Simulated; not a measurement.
Compare A (`CBN[SiH3]`) with its isomer B (`BN(C)[SiH3]`).

Isolated molecules relaxed with PBE0-D4/def2-TZVP; ΔE leaves out vibrations. CCSD(T)/CBS is the MP2 limit (def2-TZVPP, def2-QZVPP) plus CCSD(T) − MP2 in def2-TZVPP, frozen cores. DFT in def2-TZVPP. B3LYP here is the variant with VWN-RPA as its local correlation; programs differ in this. One conformer a species, not always the lowest.

A:

```xyz
12

C    -0.695   -1.139    1.013
B    -0.824   -0.733   -0.495
N    -0.069    0.310   -1.062
Si    1.106    1.319   -0.262
H    -1.669   -1.048    1.506
H     0.030   -0.566    1.599
H    -0.426   -2.198    1.093
H    -1.590   -1.319   -1.213
H    -0.221    0.501   -2.042
H     0.496    2.089    0.853
H     1.633    2.267   -1.278
H     2.229    0.518    0.288
```

B:

```xyz
12

B    -0.0680   -1.3408   -0.9454
N     0.0236   -0.1601   -0.2070
C     0.5726    1.0646   -0.7775
Si   -0.5096   -0.0517    1.4570
H    -0.5266   -2.3192   -0.4297
H     0.3147   -1.3529   -2.0823
H     0.8712    0.8884   -1.8109
H    -0.1660    1.8726   -0.7626
H     1.4493    1.4032   -0.2158
H     0.6342    0.3613    2.3150
H    -1.0374   -1.3639    1.8883
H    -1.5579    0.9985    1.5709
```

(1) Which is lower in electronic energy at CCSD(T)/CBS, and by how much? (Best estimate.)

(2) Give E(B) − E(A) in kJ/mol with BLYP-D4, B3LYP, CCSD(T)/def2-SVP, LDA (SPW92), MP2/def2-TZVPP, r2SCAN-D4, ωB97M-V. (Estimate.)

(3) Does the order hold for the free energy at 298.15 K (harmonic terms from PBE0-D4)? (Best estimate.)

Largest T1 diagnostic: 0.012.

Results:

(1) The calculation gave: A, by 76.7 kJ/mol.

(2) The calculation gave: BLYP-D4 72.9, B3LYP 77.3, CCSD(T)/def2-SVP 67.1, LDA (SPW92) 76.9, MP2/def2-TZVPP 76.2, r2SCAN-D4 81.8, ωB97M-V 78.7. None reverses the order clearly.

(3) The calculation gave: Yes: G(B) − G(A) = +78.0 kJ/mol, for one conformer each.

Leaving LDA and LC-ωPBE aside and taking each functional with its dispersion term where it has one, the values, not all of them listed here, spread over 13.2 kJ/mol, from BLYP-D4 to B97M-V. From BLYP to BHLYP (50 % exact exchange), in def2-TZVPP and without D4, E(B) − E(A) moves by +3.1 kJ/mol.

Wall-clock times of runs on species here (12 atoms): LC-wPBE/def2-TZVPP single point, 3.2 s; PBE0-D4/def2-TZVPP single point (2 runs), 3.5 to 4.9 s each; r2SCAN-D4/def2-TZVPP single point (2 runs), 6.5 to 9 s each; wB97M-V/def2-TZVPP single point (2 runs), 14 to 21 s each; PBE0-D4/def2-TZVP relaxation (2 runs), 52 to 87 s each; CCSD(T)/def2-TZVPP single point (2 runs), 7.4 to 11 min each. They ran on 2 threads of Arm Neoverse V2 (where recorded). Some hosts were shared, and the program was a development build.
